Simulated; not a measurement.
Results of a calculation; reference values are marked as such.
Cf33+, configuration [Kr] 4d10 4f14 5s2 5p3. Level of theory: Dirac Kohn-Sham, BLYP, spin-unpolarised, spherical densities, finite nucleus; open shells fill j = l - 1/2 first; Fermi nuclear charge, rms radius 5.84 fm (estimated from 0.836 A^(1/3) + 0.57 fm) (a radial shooting solver on a logarithmic mesh with Libxc functionals). Some entries of the table are withheld. Estimate them.

| orbital | occ. | eigenvalue (eV) | <1/r> (bohr^-1) | <r> (bohr) |
|---|---|---|---|---|
| 1s1/2 | 2 | -136144.3 | 137.8 | 0.01240 |
| 2s1/2 | 2 | -26880.38 | 35.38 | 0.05115 |
| 2p1/2 | 2 | -26050.89 | 35.42 | 0.04099 |
| 2p3/2 | 4 | -20781.13 | 24.54 | 0.05206 |
| 3s1/2 | 2 | (1) | 12.79 | 0.1334 |
| 3p1/2 | 2 | -7267.979 | 12.72 | (2) |
| 3p3/2 | 4 | -6029.774 | 9.829 | (3) |
| 3d3/2 | 4 | -5419.676 | 9.734 | (4) |
| 3d5/2 | 6 | -5177.536 | 9.192 | (5) |
| 4s1/2 | 2 | -2719.335 | 5.534 | 0.2865 |
| 4p1/2 | 2 | -2539.910 | 5.434 | 0.2833 |
| 4p3/2 | 4 | -2200.069 | 4.448 | 0.3199 |
| 4d3/2 | 4 | -1915.424 | 4.285 | 0.3128 |
| 4d5/2 | 6 | -1853.470 | 4.096 | 0.3231 |
| 4f5/2 | 6 | (6) | 3.873 | 0.3034 |
| 4f7/2 | 8 | (7) | 3.803 | 0.3081 |
| 5s1/2 | 2 | -1285.334 | 2.709 | 0.5498 |
| 5p1/2 | 2 | -1206.797 | 2.629 | (8) |
| 5p3/2 | 1 | -1097.822 | 2.285 | (9) |
| 5d3/2 | 0 | -975.2977 | 2.158 | 0.6337 |
| 5d5/2 | 0 | -955.3804 | 2.094 | 0.6480 |
| 6s1/2 | 0 | -760.2208 | (10) | 0.9175 |

Answer. 
(1) 3s1/2 eigenvalue (eV): -7654.139
(2) 3p1/2 <r> (bohr): 0.1247
(3) 3p3/2 <r> (bohr): 0.1445
(4) 3d3/2 <r> (bohr): 0.1241
(5) 3d5/2 <r> (bohr): 0.1298
(6) 4f5/2 eigenvalue (eV): -1479.930
(7) 4f7/2 eigenvalue (eV): -1462.468
(8) 5p1/2 <r> (bohr): 0.5589
(9) 5p3/2 <r> (bohr): 0.6132
(10) 6s1/2 <1/r> (bohr^-1): 1.593

Run time: the calculation behind this needed 0.13 s of wall time on one thread (processor not recorded).
